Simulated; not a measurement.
Computed with an electronic-structure code on PBE0-D4/def2-TZVP structures; ΔE is electronic, products minus reactants. CCSD(T)/CBS adds triple-zeta CCSD(T) − MP2 to the extrapolated MP2 energy (def2 sets, frozen cores). Functionals use def2-TZVPP. B3LYP here is the variant with VWN-RPA as its local correlation; programs differ in this. HSE06 is defined as in plane-wave codes. For Ge, Se outer-core shells are correlated without core-valence functions, which leaves a few kJ/mol of doubt a bond. Scalar relativity is left out up to krypton. One conformer a species, not always the lowest.

`C[Se][BH][GeH3]` + `FB(F)Cl` → `C[Se]BF` + `F[B](Cl)[GeH3]`  (redistribution)

`C[Se][BH][GeH3]`:

Z-matrix (Å, degrees):
```
C
Se 1 1.951
H 1 1.088 2 109.7
H 1 1.088 2 107.3 3 119.3
H 1 1.088 2 109.7 3 -121.4
B 2 1.884 1 103.8 3 61.4
Ge 6 2.055 2 124.1 1 0.0
H 6 1.194 2 113.1 1 -180.0
H 7 1.543 6 111.0 2 58.9
H 7 1.543 6 111.0 2 -59.0
H 7 1.538 6 113.0 2 180.0
```

`FB(F)Cl`:

Cartesian coordinates in Å:
```
F -0.533 -0.505 1.151
B -0.038 -0.095 0.009
F -0.036 -0.914 -1.014
Cl 0.607 1.514 -0.146
```

`C[Se]BF`:

Cartesian coordinates in Å:
```
C -0.421 -1.244 0.076
Se 0.111 0.202 1.272
B 0.520 1.533 -0.052
F 0.937 2.725 0.340
H -0.328 -0.906 -0.954
H 0.231 -2.098 0.249
H -1.453 -1.513 0.290
H 0.403 1.302 -1.221
```

`F[B](Cl)[GeH3]`:

Cartesian coordinates in Å:
```
F -1.675 0.684 1.287
B -0.406 0.519 0.985
Cl 0.774 1.114 2.138
Ge 0.196 -0.405 -0.771
H -1.004 -0.841 -1.624
H 1.047 -1.637 -0.430
H 1.067 0.566 -1.584
```

```json
{"level": "revPBE-D4", "ΔE (kJ/mol)": "26.5", "difference from CCSD(T)/CBS": "-4.7"}
{"level": "B3LYP-D4", "ΔE (kJ/mol)": "25.4", "difference from CCSD(T)/CBS": "-5.8"}
{"level": "r2SCANh-D4", "ΔE (kJ/mol)": "29.7", "difference from CCSD(T)/CBS": "-1.5"}
{"level": "r2SCAN0-D4", "ΔE (kJ/mol)": "31.1", "difference from CCSD(T)/CBS": "-0.1"}
{"level": "CAM-B3LYP-D4", "ΔE (kJ/mol)": "24.1", "difference from CCSD(T)/CBS": "-7.1"}
{"level": "ωB97X-V", "ΔE (kJ/mol)": "24.1", "difference from CCSD(T)/CBS": "-7.1"}
{"level": "ωB97M-V", "ΔE (kJ/mol)": "25.5", "difference from CCSD(T)/CBS": "-5.7"}
{"level": "B2PLYP", "ΔE (kJ/mol)": "25.0", "difference from CCSD(T)/CBS": "-6.2"}
{"level": "PBE", "ΔE (kJ/mol)": "21.4", "difference from CCSD(T)/CBS": "-9.8"}
{"level": "r2SCAN", "ΔE (kJ/mol)": "27.7", "difference from CCSD(T)/CBS": "-3.5"}
{"level": "B3LYP", "ΔE (kJ/mol)": "19.8", "difference from CCSD(T)/CBS": "-11.4"}
{"level": "HSE06", "ΔE (kJ/mol)": "25.8", "difference from CCSD(T)/CBS": "-5.4"}
{"level": "CCSD/def2-SVP", "ΔE (kJ/mol)": "34.5", "difference from CCSD(T)/CBS": "3.3"}
{"level": "CCSD(T)/def2-SVP", "ΔE (kJ/mol)": "35.2", "difference from CCSD(T)/CBS": "4.0"}
{"level": "SCS-MP2/def2-QZVPP", "ΔE (kJ/mol)": "29.5", "difference from CCSD(T)/CBS": "-1.7"}
{"level": "HF/CBS(def2)", "ΔE (kJ/mol)": "24.2", "difference from CCSD(T)/CBS": "-7.0"}
{"level": "CCSD(T)/CBS", "ΔE (kJ/mol)": "31.2", "difference from CCSD(T)/CBS": "0"}
```

Largest T1 diagnostic among the species: 0.013.

From PBE to PBE0 (25 % exact exchange), in def2-TZVPP and without D4, ΔE moves by +4.3 kJ/mol. At CCSD(T), def2-SVP lies +4.0 kJ/mol from the extrapolated value and def2-TZVPP +1.6 kJ/mol. Leaving LDA and LC-ωPBE aside and taking each functional with its dispersion term where it has one, the values, not all of them listed here, spread over 10.0 kJ/mol, from BLYP-D4 to B97M-V. LDA lies +6.1 kJ/mol from PBE without D4.

CCSD(T)/CBS has its own doubt, a few kJ/mol and more with outer-core shells, so smaller differences from it don't rank the levels.

Wall-clock times of runs on species here (4 to 11 atoms): revPBE-D4/def2-TZVPP single point (4 runs), 0.9 to 2.7 s each; PBE0-D4/def2-TZVPP single point (4 runs), 1.2 to 5.5 s each; B3LYP-D4/def2-TZVPP single point (4 runs), 1.7 to 7.5 s each; B97M-V/def2-TZVPP single point (4 runs), 3.8 to 13 s each; MP2/def2-QZVPP single point (4 runs), 4.9 to 43 s each; PBE0-D4/def2-TZVP vibrational analysis (4 runs), 17 s to 3.7 min each. They ran on 2 to 4 threads of Arm Neoverse V1 (where recorded). Some hosts were shared, so the times are rough. The program was a development build.
